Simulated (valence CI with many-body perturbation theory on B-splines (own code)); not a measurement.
# Rg CV: fill in the table

Level of theory: configuration interaction combined with many-body perturbation theory (CI+MBPT): five valence electrons over a frozen Dirac-Fock core [He], a basis of 9 s, 9 p, 8 d, 6 f, 3 g, 1 h functions for each j, with the one-electron correlation potential Σ1, the two-electron term Σ2, the three-electron term Σ3, Breit, model QED; selected CI, second order for the rest (own B-spline code, finite nucleus).

The last digits are not significant, and no measured levels were compared; by estimate large intervals hold to a few tenths of a per cent, small ones and those within an open d or f shell to about a per cent. Among the levels kept, up to 1800 cm⁻¹ of a level comes from second order outside the variational space, and about a tenth of that is noise between levels of different J, which matters for small intervals. The start configuration was taken from a lighter ion of the sequence.

```
                       Level  E (eV)
  (2s^2 2p1/2^2 2p3/2) J=3/2       0
  (2s^2 2p1/2 2p3/2^2) J=3/2   10579
  (2s^2 2p1/2 2p3/2^2) J=5/2   10591
  (2s^2 2p1/2 2p3/2^2) J=1/2   10704
  (2s 2p1/2^2 2p3/2^2) J=5/2   11201
  (2s 2p1/2^2 2p3/2^2) J=1/2       ?
  (2s 2p1/2^2 2p3/2^2) J=3/2       ?
     (2s^2 2p1/2^2 3s) J=1/2   18738
  (2s^2 2p1/2^2 3p1/2) J=1/2       ?
        (2s^2 2p3/2^3) J=3/2   21356
(2s 2p1/2 2p3/2^3) J=3/2 [a]       ?
    (2s 2p1/2 2p3/2^3) J=5/2   21900
(2s 2p1/2 2p3/2^3) J=3/2 [b]   22049
    (2s 2p1/2 2p3/2^3) J=1/2       ?
  (2s^2 2p1/2^2 3p3/2) J=3/2   22058
  (2s^2 2p1/2^2 3d3/2) J=3/2       ?
     (2p1/2^2 2p3/2^3) J=3/2   22743
  (2s^2 2p1/2^2 3d5/2) J=5/2   22834
     (2s^2 2p1/2^2 4s) J=1/2   28537
  (2s^2 2p1/2^2 4p1/2) J=1/2   28609
```

Levels are named by their leading jj configuration (3d3/2^4 stands for four electrons in 3d with j = 3/2), which in mixed levels can hold well under half, so a name can repeat and another be missing. Letters in brackets count levels of one name in rising energy.

**Question.** The levels stand in rising order. What does the calculation give for the missing energies?

**Answer.** (2s 2p1/2^2 2p3/2^2) J=1/2 11401; (2s 2p1/2^2 2p3/2^2) J=3/2 11404; (2s^2 2p1/2^2 3p1/2) J=1/2 18927; (2s 2p1/2 2p3/2^3) J=3/2 [a] 21865; (2s 2p1/2 2p3/2^3) J=1/2 22053; (2s^2 2p1/2^2 3d3/2) J=3/2 22201.

Cost: the run behind this took 2.4 min (wall time) on one thread of Arm Neoverse V2. The host was shared with other jobs.
